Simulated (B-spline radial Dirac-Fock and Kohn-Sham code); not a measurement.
**Magnetic form factor of the 4f shell of U³⁶⁺**

System: uranium as U³⁶⁺ in the configuration [Kr] 4d10 4f10.

Input of the calculation (task.json; shells as n, l, electrons):

```json
{"items": [{
  "Z": 92,
  "q": 36,
  "cfg": [[1, 0, 2], [2, 0, 2], [2, 1, 6], [3, 0, 2], [3, 1, 6], [3, 2, 10], [4, 0, 2], [4, 1, 6], [4, 2, 10], [4, 3, 10]],
  "A": 238,
  "rrms": 5.8571,
  "do": ["scatter"],
  "s": [0.0, 0.06, 0.07, 0.09, 0.11, 0.14, 0.17, 0.21, 0.26, 0.33, 0.41, 0.5, 0.63, 0.78, 0.97, 1.21, 1.5, 1.86, 2.32, 2.88, 3.58, 4.46, 5.54],
  "pz": [0, 0.1, 0.2, 0.3, 0.4, 0.5, 0.6, 0.8, 1.0, 1.2, 1.4, 1.6, 1.8, 2.0, 2.5, 3.0, 4.0, 5.0, 7.0, 10.0, 15.0, 20.0, 30.0, 40.0, 60.0, 100.0],
  "hv_scatter": [2000, 5000, 8047.8, 10000, 17479.3, 200000, 500000, 1000000]
}]}
```

Command: `python xray_run.py task.json out`

Level of theory: configuration-average Dirac-Fock orbitals; a radial finite-basis atomic code. ⟨j_K⟩ is the integral of the 4f radial density with the spherical Bessel function j_K(4πsr), s = sin θ/λ.

Hund's rules give S = 2, L = 6, J = 8 for 4f10, so g = 1.250, and the dipole approximation is F = ⟨j0⟩ + C₂⟨j2⟩ with C₂ = (2 − g)/g = 0.600.

```tsv
s (Å⁻¹)	⟨j0⟩	⟨j2⟩	⟨j4⟩	⟨j6⟩	F (dipole)
0	1.0000	0.0000	0.0000	0.0000	1.0000
0.06	0.9968	0.0013	0.0000	0.0000	0.9976
0.07	0.9957	0.0017	0.0000	0.0000	0.9967
0.09	0.9928	0.0029	0.0000	0.0000	0.9945
0.11	0.9893	0.0043	0.0000	0.0000	0.9919
0.14	0.9827	0.0069	0.0000	0.0000	0.9869
0.17	0.9746	0.0101	0.0000	0.0000	0.9807
0.21	0.9615	0.0153	0.0001	0.0000	0.9707
0.26	0.9416	0.0231	0.0002	0.0000	0.9555
0.33	0.9076	0.0362	0.0005	0.0000	0.9294
0.41	0.8610	0.0539	0.0013	0.0000	0.8933
0.5	0.8002	0.0762	0.0027	0.0001	0.8460
0.63	0.7014	0.1107	0.0062	0.0002	0.7679
0.78	0.5792	0.1497	0.0129	0.0007	0.6691
0.97	0.4263	0.1910	0.0256	0.0022	0.5410
1.21	0.2572	0.2221	0.0472	0.0062	0.3904
1.5	0.1077	0.2255	0.0757	0.0150	0.2430
```

Radial moments of the shell: ⟨r²⟩ = 0.1206, ⟨r⁴⟩ = 0.02379, ⟨r⁶⟩ = 0.007005 in powers of bohr.
